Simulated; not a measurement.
Kinetic energies: the exact non-interacting value of the Kohn-Sham orbitals and orbital-free approximations, in hartree. Species: Re2+ [Xe] 4f14 5d5; Fr [Rn] 7s1; Yb2+ [Xe] 4f14; Fr [Rn] 7s1. Method: non-relativistic Kohn-Sham, PBE, spin-polarised, spherical densities, point nucleus; computed with a radial shooting solver on a logarithmic mesh with Libxc functionals. Every spin shell is full or empty, so the densities are truly spherical. Functionals are evaluated on that one density, not self-consistently.

| functional | Re2+ | Fr | Yb2+ | Fr |
|---|---|---|---|---|
| exact | 15783.4 | 22474.8 | 13391.0 | 22474.8 |
| Thomas-Fermi | 15034 | 21469 | 12736 | 21469 |
| TF + vW | 20749 | 29202 | 17702 | 29202 |
| TF + vW/9 | 15669 | 22328 | 13288 | 22328 |
| TF + vW/5 | 16177 | 23015 | 13729 | 23015 |
| LC94 | 15781 | 22484 | 13384 | 22484 |
| APBEK | 15786 | 22489 | 13388 | 22489 |
| revAPBEK | 15808 | 22518 | 13408 | 22518 |
| Perdew 92 | 15670 | 22330 | 13289 | 22330 |
| Thakkar | 15658 | 22298 | 13283 | 22298 |
| Pearson | 15643 | 22296 | 13265 | 22296 |
| LKT | 18354 | 25942 | 15627 | 25942 |
| PG1 | 17788 | 25176 | 15135 | 25176 |
| DePristo-Kress | 15748 | 22433 | 13357 | 22433 |
| Ernzerhof | 15704 | 22373 | 13318 | 22373 |

Timing: 4 timed runs behind this took 0.22 to 0.24 s of wall time each, on one thread (processor not recorded).
